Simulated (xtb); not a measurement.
C₄H₆BFO, SMILES C1(CCCB1F)=O. All values are semi-empirical tight-binding results from xtb (GFN2-xTB unless named), good for trends rather than for accurate numbers. Geometry: GFN2-xTB. The structure was generated by enumeration, and PubChem lists no compound with its InChIKey, so it may never have been made. One conformer was computed; it need not be the lowest.

| Item | Value |
|---|---|
| orbital gap | 2.01 eV |
| dipole moment | 4.01 D |
| zero-point energy | 61.0 kcal/mol |
| G − E(el) at 298.15 K (modified RRHO) | 41.5 kcal/mol |
| static polarisability (D4 model) | 59.6 bohr³ |
| solvation energy, GFN2-xTB/ALPB(water) | -3.4 kcal/mol |
| solvation energy, GFN2-xTB/ALPB(methanol) | -5.8 kcal/mol |

Task: Give the IR lines (harmonic; lines under 4 % of the strongest left out, lines within 3 cm⁻¹ merged). (Estimate from the structure and the level; the computed values follow.)

Result: ν (cm⁻¹): 478 (w), 558 (w), 745 (m), 988 (m), 1100 (m), 1373 (vs), 1430 (w), 1440 (w), 1749 (s), 2991 (w), 3003 (w), 3012 (w) (against the strongest line: vs over 80 %, s over 45 %, m over 15 %, w over 4 %, vw less)
